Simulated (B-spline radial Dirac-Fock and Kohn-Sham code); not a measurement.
**Widths and yields of inner-shell holes in Ac³⁺**

System: the Ac³⁺ ion, [Xe] 4f14 5d10 6s2 6p6, inside a Watson sphere of charge -3 and radius 2.4 Å (a model of the Madelung potential; inside it an electron's potential energy is raised by 18.0 eV).

Input file task.json (cfg lists n, l and occupation; rrms is the nuclear radius in fm):

```json
{"items": [{
  "Z": 89,
  "q": 3,
  "cfg": [[1, 0, 2], [2, 0, 2], [2, 1, 6], [3, 0, 2], [3, 1, 6], [3, 2, 10], [4, 0, 2], [4, 1, 6], [4, 2, 10], [4, 3, 14], [5, 0, 2], [5, 1, 6], [5, 2, 10], [6, 0, 2], [6, 1, 6]],
  "A": 227,
  "rrms": 5.6697,
  "watson": [-3, 2.4],
  "do": ["binding", "quiet", "decay"],
  "holes": ["K", "L1", "L2", "L3", "M1", "M2", "M3", "M4", "M5", "N1", "N2", "N3", "N4", "N5", "N6", "N7"]
}]}
```

Launch: `python xray_run.py task.json out`

The computed values come from a B-spline atomic structure program: independent-particle radiative and Coulomb Auger rates from relativistic LDA hole-state orbitals, with Dirac-Fock energies.

Partial widths are in eV. Coster-Kronig decay leaves a hole in the same principal shell; its rates are the weakest part of the model, often 1.5 to 2.5 times too large and more for N holes. Holes without an open Auger channel, or with an unreliable SCF state, are not listed.

| hole | radiative | Auger | Coster-Kronig | total | fluorescence yield | lifetime (fs) |
| --- | --- | --- | --- | --- | --- | --- |
| K (1s) | 79.5 | 1.95 | 0 | 81.4 | 0.976 | 0.00808 |
| L1 (2s) | 2.07 | 2.19 | 11.3 | 15.5 | 0.134 | 0.0424 |
| L2 (2p1/2) | 3.58 | 3.08 | 0.834 | 7.50 | 0.478 | 0.0878 |
| L3 (2p3/2) | 3.06 | 4.42 | 0 | 7.48 | 0.409 | 0.0880 |
| M1 (3s) | 0.0939 | 1.54 | 17.6 | 19.2 | 0.00488 | 0.0343 |
| M2 (3p1/2) | 0.103 | 1.66 | 12.5 | 14.3 | 0.00719 | 0.0461 |
| M3 (3p3/2) | 0.113 | 2.25 | 7.88 | 10.2 | 0.0111 | 0.0643 |
| M4 (3d3/2) | 0.143 | 3.04 | 0.213 | 3.40 | 0.0420 | 0.194 |
| M5 (3d5/2) | 0.133 | 3.24 | 0 | 3.37 | 0.0394 | 0.195 |
| N1 (4s) | 0.00498 | 0.371 | 13.5 | 13.9 | 0.000358 | 0.0473 |
| N2 (4p1/2) | 0.00642 | 0.403 | 12.9 | 13.3 | 0.000483 | 0.0496 |
| N3 (4p3/2) | 0.00451 | 0.453 | 8.85 | 9.31 | 0.000485 | 0.0707 |
| N4 (4d3/2) | 0.00333 | 0.559 | 5.42 | 5.98 | 0.000556 | 0.110 |
| N5 (4d5/2) | 0.00262 | 0.639 | 5.74 | 6.38 | 0.000411 | 0.103 |
| N6 (4f5/2) | 8.15e-05 | 0.110 | 0 | 0.110 | 0.000738 | 5.96 |
| N7 (4f7/2) | 7.46e-05 | 0.119 | 0 | 0.119 | 0.000629 | 5.55 |
